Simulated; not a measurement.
The numbers below are computed, except where a source is named.
No, configuration [Rn] 5f14 7s2 (the NIST ground configuration). Code: a radial shooting solver on a logarithmic mesh with Libxc functionals. Model: scalar-relativistic Kohn-Sham, PBE, spin-polarised, spherical densities, finite nucleus; Fermi nuclear charge, rms radius 5.9 fm (estimated from 0.836 A^(1/3) + 0.57 fm).

Radial electron density D(r) = 4 pi r^2 rho(r):

r (bohr),D(r) (e/bohr)
0.002458,95.81
0.003386,121.1
0.0047,142.8
0.006472,153.0
0.008913,148.1
0.01227,135.2
0.0169,135.3
0.02347,166.5
0.03232,203.3
0.0445,195.5
0.06129,164.7
0.08508,188.2
0.1172,194.9
0.1613,137.7
0.2222,147.8
0.306,127.5
0.4248,61.54
0.585,55.63
0.8056,40.26
1.109,22.09
1.54,10.65
2.121,3.666
2.921,1.229
4.022,0.5783
5.539,0.1951
7.689,0.02892
10.59,0.001546

D(r) has 5 maxima, at r = 0.00685, 0.0361, 0.103, 0.247, 0.562 bohr, and minima at 0.0145, 0.0643, 0.179, 0.498 bohr, inside which lie 1.80, 10.72, 30.33, 63.29 electrons.

The calculation behind this took 0.46 s of wall time on one thread of Intel Xeon Platinum 8488C. The host was shared with other jobs.
